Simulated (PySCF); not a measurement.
# Working out the ionisation energy of As

As [Ar] 3d10 4s2 4p3 (4S) → As⁺ [Ar] 3d10 4s2 4p2 (3P). Calculation: PySCF 2.14, in aug-cc-pwCVTZ-PP with ECP10MDF (8s7p6d4f1g, 96 functions); a scalar-relativistic core potential. Frozen: 3s2 3p6 3d10. Energies in hartree (1 hartree = 27.21139 eV):

```json
{"part": "UHF", "As (lower)": "-331.210249", "As⁺ (upper)": "-330.864506"}
{"part": "CCSD correlation", "As (lower)": "-0.087594", "As⁺ (upper)": "-0.070752"}
{"part": "(T)", "As (lower)": "-0.003084", "As⁺ (upper)": "-0.001742"}
```

**Question.** What does Hartree-Fock give?

**Answer.** (-330.864506) − (-331.210249) = 0.345743 hartree = 9.408 eV.

**Question.** What do CCSD and CCSD(T) give?

**Answer.** The CCSD correlation energies differ by 0.016842 hartree = 0.458 eV and the triples by 0.001342 hartree = 0.037 eV, so CCSD gives 9.866 eV and CCSD(T) 9.903 eV.

Measured between the centres of the two terms (NIST): 10.008 eV, so CCSD(T) (valence) is off by -0.105 eV.

What remains against the reference includes basis incompleteness, the frozen core and higher excitations.
